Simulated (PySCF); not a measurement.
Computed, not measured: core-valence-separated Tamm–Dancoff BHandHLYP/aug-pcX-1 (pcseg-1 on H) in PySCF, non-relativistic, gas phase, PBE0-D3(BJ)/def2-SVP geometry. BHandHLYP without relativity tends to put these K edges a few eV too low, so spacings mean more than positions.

Main lines of an unknown, eV (oscillator strength): C K: 285.8 (0.009), 286.2 (0.018), 286.4 (0.017), 286.5 (0.029), 286.6 (0.033); F K: 685.5 (0.033), 686.4 (0.029), 686.6 (0.030), 687.0 (0.005), 687.5 (0.008). Listed: the first five lines at most of each edge with a tenth or more of its strongest line's intensity; roots within 0.03 eV on the same or equivalent atoms are summed. Only the lowest roots were sought, and the top ones are left out.

Question: Which candidate gives them?
A. `C=CCC(F)(F)F`
B. `C[C@]1(F)CC1(F)F`

Answer: B. 

- `C[C@]1(F)CC1(F)F`: C K: 285.8 (0.009), 286.2 (0.018), 286.4 (0.017), 286.5 (0.029), 286.6 (0.033); F K: 685.5 (0.033), 686.4 (0.029), 686.6 (0.030), 687.0 (0.005), 687.5 (0.008). First C line listed at 285.8 eV, hole on the methyl carbon; first F line listed at 685.5 eV, hole on the alkyl fluorine.
- `C=CCC(F)(F)F`: C K: 282.5 (0.060), 282.8 (0.063), 285.9 (0.010), 286.0 (0.008), 286.3 (0.020); F K: 687.3 (0.020), 687.4 (0.021), 687.4 (0.023), 687.7 (0.012), 687.9 (0.003). First C line listed at 282.5 eV, hole on the terminal =CH2 carbon (1s→π*); first F line listed at 687.3 eV, hole on the fluorine of a CF3 group.

One conformer each; other structures than these candidates weren't tested.

Of two timed runs behind this (inputs of 12 atoms), the shorter took 15 s of wall time and the longer 22 s, on one thread of AMD EPYC 9R14 or Arm Neoverse V2. The hosts were shared with other jobs, which can slow a run.
